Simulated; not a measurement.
# Nudged elastic band run: CH₃BrN₂

input.yaml

```yaml
crystal:
  periodic: [false, false, false]
  atoms:
    - { symbol: "N", position_ang: [-1.095648, 0.930532, -0.441845] }
    - { symbol: C, position_ang: [-0.386034, -0.091351, -0.26788] }
    - { symbol: "N", position_ang: [0.839905, -0.24862, 0.304322] }
    - { symbol: Br, position_ang: [-1.038389, -1.77307, -0.937397] }
    - { symbol: H, position_ang: [-0.660996, 1.770846, -0.053779] }
    - { symbol: H, position_ang: [1.224826, 0.520597, 0.837425] }
    - { symbol: H, position_ang: [1.177536, -1.176934, 0.513455] }
basis:
  gaussian: { orbitals: def2-SVP }
hamiltonian:
  xc: pbe0
  dispersion: d4
neb:
  order_check: false
  images: 7
  f_tol: 0.05
  max_iterations: 54
  initial_path: idpp
  final_atoms:
    - { symbol: "N", position_ang: [-1.07774186, 0.93648832, -0.47235201] }
    - { symbol: C, position_ang: [-0.39991767, -0.09626422, -0.24378307] }
    - { symbol: "N", position_ang: [0.73534508, -0.2842376, 0.48486298] }
    - { symbol: Br, position_ang: [-1.02001206, -1.76686008, -0.96784553] }
    - { symbol: H, position_ang: [-0.66766183, 1.76877771, -0.04234164] }
    - { symbol: H, position_ang: [1.23772101, -1.156808, 0.40915625] }
    - { symbol: H, position_ang: [1.25346733, 0.53090387, 0.78660402] }
```

Run as:

```bash
$ dft run input.yaml --threads 1 --pin off --max-ram 2048MiB --backend cpu --events-out ev --progress --plain --runs-dir out
```

Output, in part (warnings, iteration lines, the closing report on the highest movable image, with atoms numbered from 0):

```
NEB end point (image 0): max|allowed force component| = 8.991e-3 eV/Å (the criterion of neb.relax_end_points is 1.000e-2)
NEB end point (image 8): max|allowed force component| = 5.287e-3 eV/Å (the criterion of neb.relax_end_points is 1.000e-2)
NEB iter   1: max|band force component| = 1.624e0 eV/Å  barrier→ = 0.7096 eV  barrier← = 0.7096 eV  Δτ_max = 0.1303 Å  (240 SCF iters)
NEB iter   2: max|band force component| = 4.508e-1 eV/Å  barrier→ = 0.6060 eV  barrier← = 0.6060 eV  CI = image 4  Δτ_max = 0.0513 Å  (216 SCF iters)
NEB iter   3: max|band force component| = 2.887e-1 eV/Å  barrier→ = 0.5938 eV  barrier← = 0.5938 eV  CI = image 4  Δτ_max = 0.0398 Å  (215 SCF iters)
NEB iter   4: max|band force component| = 1.224e-1 eV/Å  barrier→ = 0.5884 eV  barrier← = 0.5884 eV  CI = image 4  Δτ_max = 0.0209 Å  (221 SCF iters)
NEB iter   5: max|band force component| = 8.154e-2 eV/Å  barrier→ = 0.5866 eV  barrier← = 0.5866 eV  CI = image 4  Δτ_max = 0.0113 Å  (196 SCF iters)
NEB iter   6: max|band force component| = 8.309e-2 eV/Å  barrier→ = 0.5858 eV  barrier← = 0.5858 eV  CI = image 4  Δτ_max = 0.0057 Å  (192 SCF iters)
NEB iter   7: max|band force component| = 9.537e-2 eV/Å  barrier→ = 0.5853 eV  barrier← = 0.5853 eV  CI = image 4  Δτ_max = 0.0115 Å  (168 SCF iters)
NEB iter   8: max|band force component| = 1.227e-1 eV/Å  barrier→ = 0.5830 eV  barrier← = 0.5830 eV  CI = image 4  Δτ_max = 0.0115 Å  (184 SCF iters)
NEB iter   9: max|band force component| = 1.653e-1 eV/Å  barrier→ = 0.5797 eV  barrier← = 0.5797 eV  CI = image 4  Δτ_max = 0.0230 Å  (208 SCF iters)
NEB iter  10: max|band force component| = 2.530e-1 eV/Å  barrier→ = 0.5699 eV  barrier← = 0.5699 eV  CI = image 4  Δτ_max = 0.0461 Å  (216 SCF iters)
NEB iter  11: max|band force component| = 4.219e-1 eV/Å  barrier→ = 0.5386 eV  barrier← = 0.5386 eV  CI = image 4  Δτ_max = 0.0461 Å  (220 SCF iters)
NEB iter  12: max|band force component| = 5.478e-1 eV/Å  barrier→ = 0.4907 eV  barrier← = 0.4907 eV  CI = image 4  Δτ_max = 0.0457 Å  (219 SCF iters)
NEB iter  13: max|band force component| = 6.144e-1 eV/Å  barrier→ = 0.4372 eV  barrier← = 0.4372 eV  CI = image 4  Δτ_max = 0.0915 Å  (217 SCF iters)
NEB iter  14: max|band force component| = 6.023e-1 eV/Å  barrier→ = 0.3455 eV  barrier← = 0.3455 eV  CI = image 4  Δτ_max = 0.0910 Å  (206 SCF iters)
NEB iter  15: max|band force component| = 4.971e-1 eV/Å  barrier→ = 0.3204 eV  barrier← = 0.3204 eV  CI = image 4  Δτ_max = 0.0445 Å  (206 SCF iters)
NEB iter  16: max|band force component| = 2.242e-1 eV/Å  barrier→ = 0.3141 eV  barrier← = 0.3141 eV  CI = image 4  Δτ_max = 0.0149 Å  (214 SCF iters)
NEB iter  17: max|band force component| = 1.128e-1 eV/Å  barrier→ = 0.3132 eV  barrier← = 0.3132 eV  CI = image 4  Δτ_max = 0.0185 Å  (206 SCF iters)
NEB iter  18: max|band force component| = 5.167e-2 eV/Å  barrier→ = 0.3130 eV  barrier← = 0.3130 eV  CI = image 4  Δτ_max = 0.0077 Å  (212 SCF iters)
NEB iter  19: max|band force component| = 3.308e-2 eV/Å  barrier→ = 0.3130 eV  barrier← = 0.3130 eV  CI = image 4  Δτ_max = 0.0000 Å  (376 SCF iters)
Total energy: -74087.46212087 eV, -2722.6640146566 hartree
Atom 0 at    -1.385543     0.674999    -0.126379 Å, force     0.007716     0.002283    -0.011963 eV/Å
Atom 1 at    -0.351113    -0.012629    -0.270790 Å, force    -0.009610    -0.003197     0.015429 eV/Å
Atom 2 at     0.791135    -0.022080     0.546190 Å, force     0.005379    -0.001632    -0.011315 eV/Å
Atom 3 at    -0.294447    -1.216631    -1.790903 Å, force     0.000058     0.001730     0.001335 eV/Å
Atom 4 at    -1.271848     1.257483     0.710307 Å, force    -0.000626    -0.003650     0.003689 eV/Å
Atom 5 at     1.613915     0.217718    -0.008384 Å, force    -0.002193    -0.000780     0.005430 eV/Å
Atom 6 at     0.959101    -0.966859     0.894260 Å, force    -0.000723     0.005248    -0.002604 eV/Å
Dipole moment:     0.504120    -0.020238     0.335444 e Å
```

The forces met the threshold. A vibrational analysis at the climbing image gives one clearly imaginary mode, 240i cm⁻¹: a first-order saddle point.

Final band (atoms are numbered from 1 in the order of the input):

```json
{"image": "0", "path coordinate (Å)": "0.00", "energy (eV)": "0.00", "dihedral N1–C2–N3–H7 (°)": "168"}
{"image": "1", "path coordinate (Å)": "0.47", "energy (eV)": "0.04", "dihedral N1–C2–N3–H7 (°)": "180"}
{"image": "2", "path coordinate (Å)": "0.94", "energy (eV)": "0.17", "dihedral N1–C2–N3–H7 (°)": "165"}
{"image": "3", "path coordinate (Å)": "1.40", "energy (eV)": "0.27", "dihedral N1–C2–N3–H7 (°)": "146"}
{"image": "4", "path coordinate (Å)": "1.87", "energy (eV)": "0.31", "dihedral N1–C2–N3–H7 (°)": "122"}
{"image": "5", "path coordinate (Å)": "2.34", "energy (eV)": "0.28", "dihedral N1–C2–N3–H7 (°)": "95"}
{"image": "6", "path coordinate (Å)": "2.81", "energy (eV)": "0.17", "dihedral N1–C2–N3–H7 (°)": "65"}
{"image": "7", "path coordinate (Å)": "3.28", "energy (eV)": "0.04", "dihedral N1–C2–N3–H7 (°)": "35"}
{"image": "8", "path coordinate (Å)": "3.75", "energy (eV)": "0.00", "dihedral N1–C2–N3–H7 (°)": "-12"}
```

Time of the run: 8.5 min on 1 thread of Intel(R) Xeon(R) Processor @ 2.70GHz, with other jobs on the host, peak memory 0.2 GiB.
